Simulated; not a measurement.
Basis sets compared for Cu(IH)Ph (C₉H₉CuN₂). Charge 0, multiplicity 1. Geometry PBE-D4/def2-SVP. The program on 4 threads of Intel Xeon 6975P-C on a shared host; times are rough, and most runs start from earlier orbitals.

```xyz
21

Cu   -0.412   -0.106    0.118
C    -2.192   -0.525    0.638
N    -3.064   -1.419    0.081
C    -4.290   -1.459    0.728
C    -4.203   -0.548    1.750
N    -2.930   -0.006    1.666
H    -2.810   -1.985   -0.729
H    -5.110   -2.115    0.422
H    -4.932   -0.254    2.510
H    -2.554    0.707    2.291
C     1.375    0.321   -0.403
C     1.667    1.378   -1.304
C     2.979    1.702   -1.691
C     4.063    0.968   -1.183
C     3.816   -0.086   -0.289
C     2.498   -0.397    0.087
H     0.842    1.980   -1.726
H     3.158    2.532   -2.393
H     5.094    1.216   -1.482
H     4.658   -0.671    0.117
H     2.347   -1.233    0.792
```

The restricted singlet is unstable towards broken spin symmetry in Hartree–Fock (as tested in another run); at PBE-D4/def2-SVP, PBE-D4/def2-TZVP, PBE0-D4/def2-SVP, PBE0-D4/def2-TZVP this wasn't settled.

Binding counts from free atoms (Cu doublet, C triplet, N quartet, H doublet) in the same basis, without a counterpoise term.

| level | functions | energy (Eh) | HOMO (eV) | LUMO (eV) | binding per atom (eV) | wall time |
| --- | --- | --- | --- | --- | --- | --- |
| PBE-D4/def2-SVP | 230 | -2097.0442 | -4.20 | -1.32 | 5.04 | 5 s |
| PBE0-D4/def2-SVP | 230 | -2097.0709 | -5.33 | -0.39 | 4.89 | 8 s |

Problem. Estimate the rows for PBE-D4/def2-TZVP, PBE0-D4/def2-TZVP.

Solution. 
```
            level  functions  energy (Eh)  HOMO (eV)  LUMO (eV)  binding per atom (eV)  wall time
 PBE-D4/def2-TZVP        440   -2097.7821      -4.43      -1.52                   4.94       17 s
PBE0-D4/def2-TZVP        440   -2097.7944      -5.52      -0.58                   4.80       27 s
```
